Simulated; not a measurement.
CH$_{3}$F$_{3}$GeO (`C[O][Ge]([F])([F])[F]`), charge 0, multiplicity 1.

Question: Give a relaxed structure at PBE0-D4/def2-TZVP. (An estimate is asked.)

Answer: the program gave:
Z-matrix (Å, degrees):
```
C
O 1 1.425
H 1 1.093 2 111.4
H 1 1.093 2 111.4 3 -122.6
H 1 1.090 2 106.6 3 118.7
Ge 2 1.724 1 120.5 3 61.8
F 6 1.696 2 108.7 1 179.4
F 6 1.705 2 112.6 1 -60.6
F 6 1.705 2 112.5 1 59.3
```
Point group Cs.
This is one stationary point; other conformers may exist.

Wall time of a run on this molecule (9 atoms): PBE0-D4/def2-TZVP relaxation, 2.1 min. It ran on one NVIDIA H100 GPU, with 2 threads (processor not recorded). The GPU was shared, so the time is rough. The program was a development build.
